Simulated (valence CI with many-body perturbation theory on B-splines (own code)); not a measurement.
**Questions on Lr32+**

Calculated by relativistic CI+MBPT: three valence electrons over a frozen Dirac-Fock core [Xe] 4f14, a basis of 7 s, 7 p, 8 d, 6 f, 4 g, 1 h functions for each j, with the one-electron correlation potential Σ1 (screened to all orders), the two-electron term Σ2, the three-electron term Σ3, Breit, model QED; selected single and double excitations, second order for the rest, scaled by the run's own slope (own B-spline code, finite nucleus).

No measured spectrum was set against this ion. As an estimate, large intervals hold to a few tenths of a per cent, small ones and those within an open d or f shell to about a per cent. Only levels of the ground parity were solved; by the run's estimate the other parity begins above the list, which can be wrong where configurations are misplaced.

Levels are named by their leading jj configuration (3d3/2^4 stands for four electrons in 3d with j = 3/2), which in mixed levels can hold well under half, so a name can repeat and another be missing.

Rates and lifetimes use the calculated energies. Strong lines usually hold to 10 to 20 %, long lifetimes can be off by a factor of two.

(1) What is the ground level?

(2) How well does LS coupling describe the low levels?

(3) What is the ionisation energy?

Answers

(1) (5d3/2^3) J=3/2, composition 43 % 5d3 4F + 40 % 5d3 2D + 12 % 5d3 2P, g = 0.738.

(2) Among the lowest 19 levels the leading LS term, summed over configurations, holds 57 % on average. For single configurations the figures are 57 % in LS and 99 % in jj coupling. Terms mix most in the J = 3/2 level at 182950 cm⁻¹, where the leading one holds 38 %.

(3) 1022.6 eV; NIST lists 1020 ± 4 eV (theoretical).

Timing: the calculation behind this took 84 s of wall time on one thread of Arm Neoverse N1. The host was shared with other jobs.
